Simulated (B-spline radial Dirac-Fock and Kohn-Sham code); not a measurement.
# The Tb-like isoelectronic sequence (65 electrons), Z = 92 to 103

These are calculated numbers from a radial atomic solver; the model is Dirac-Fock (average of configuration) total-energy differences with a finite nucleus, the Breit interaction including its frequency dependence, and self-energy and vacuum-polarisation corrections. Binding energies in eV, tabulated ground configurations ([Kr] 4d10 4f14 5s2 5p3 throughout). The model has no electron correlation.

```
  ion        1s       2s   4d5/2      5s  outermost level  NIST ionisation energy
 U²⁷⁺  116346.6  22509.1  1437.6   952.7       838.4 (5p)                840 ± 40
Np²⁸⁺  119464.5  23223.6  1512.1  1007.3       887.2 (5p)                880 ± 40
Pu²⁹⁺  122631.2  23953.4  1588.4  1063.5       937.3 (5p)                930 ± 50
Am³⁰⁺  125869.4  24702.8  1666.5  1121.2       988.7 (5p)                980 ± 50
Cm³¹⁺  129180.4  25472.2  1746.3  1180.6      1041.4 (5p)               1030 ± 50
Bk³²⁺  132553.3  26260.0  1827.9  1241.5      1095.4 (5p)               1080 ± 50
Cf³³⁺  135993.5  27067.3  1911.1  1304.1      1150.8 (5p)               1120 ± 60
Es³⁴⁺  139506.4  27895.4  1996.2  1368.4      1207.5 (5p)               1180 ± 60
Fm³⁵⁺         ?        ?       ?       ?                ?                       ?
Md³⁶⁺  146750.7  29615.2  2171.4  1501.9      1325.1 (5p)               1290 ± 60
No³⁷⁺  150489.0  30508.9  2261.6  1571.3      1385.9 (5p)               1350 ± 70
Lr³⁸⁺  154301.4  31424.8  2353.6  1642.4      1448.1 (5p)               1410 ± 70
```

Q: Fill in the row of Fm³⁵⁺.

A: 1s 143089.7, 2s 28744.2, 4d5/2 2082.9, 5s 1434.3, outermost 1265.6 (5p), NIST 1230 ± 60 eV.

NIST's values are for the lowest levels; a dash marks a value that is missing or belongs to another shell. Their kind here: theoretical. Where a p, d or f shell is open in either ion the computed value averages over both j values and all terms, while the table refers to the lowest levels; that difference holds spin-orbit splitting (largest in heavy or highly charged ions), term energies where several electrons share open shells, and correlation, and it can reach 10 % or more.
